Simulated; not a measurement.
Ionisation of the polonium ion Po54+, [Ar] 3d10 4s2, to [Ar] 3d10 4s1 as the strength of local exchange is varied. Calculated with a radial shooting solver on a logarithmic mesh with Libxc functionals: Dirac Kohn-Sham, Slater X-alpha exchange (alpha = 2/3 is LDA exchange), no correlation, spin-unpolarised, spherical densities, point nucleus.

alpha  E(Po54+) (hartree)  exchange (hartree)  IE (eV)  -e of the level emptied (eV)  <r> of it (bohr)
0.592         -19916.1644           -241.0894   3457.2                3422.4 (4s1/2)            0.3263
0.667         -19946.7255           -271.9463   3466.6                3431.9 (4s1/2)            0.3257
0.733         -19973.6484           -299.1589   3474.8                3440.4 (4s1/2)            0.3252
0.788         -19996.1050           -321.8779   3481.7                3447.4 (4s1/2)            0.3248
0.803         -20002.2328           -328.0805   3483.5                3449.3 (4s1/2)            0.3247
0.908         -20045.1671           -371.5784   3496.7                3462.7 (4s1/2)            0.3239
0.94          -20058.2656           -384.8625   3500.7                3466.8 (4s1/2)            0.3237
1.023         -20092.2697           -419.3781   3511.0                3477.5 (4s1/2)            0.3231

NIST Atomic Spectra Database: 3450 eV (theoretical). The central value is not met in this range of alpha. Spin polarisation and multiplet splitting are left out, so open shells lie too high by an amount that depends on their filling.

Beside tabulated values, note that spin-unpolarised runs miss the spin-polarisation part of the exchange energy of open shells.

Timing: 16 timed runs behind this took 0.06 s of wall time each, on one thread (processor not recorded).
